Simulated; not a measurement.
The copernicium ion Cn3+ is in [Rn] 5f14 6d9. Calculated with a radial shooting solver on a logarithmic mesh with Libxc functionals: scalar-relativistic Kohn-Sham, r2SCAN, spin-polarised, spherical densities, finite nucleus; meta-GGA in the generalised Kohn-Sham scheme; Fermi nuclear charge, rms radius of each element as measured or else 0.836 A^(1/3) + 0.57 fm. Open shells are filled with parallel spins first. One electron is removed from 6p, 6s, 5f, 6d in turn, with full relaxation. Which removal costs least, and what does each cost?

Answer. 6d 45.157 eV; 6p 102.45 eV; 5f 117.11 eV; 6s 178.50 eV. The 6d electron leaves first.

Time and hardware: 5 timed runs behind this took 0.32 to 0.34 s of wall time each (median 0.32 s), on one thread (processor not recorded).
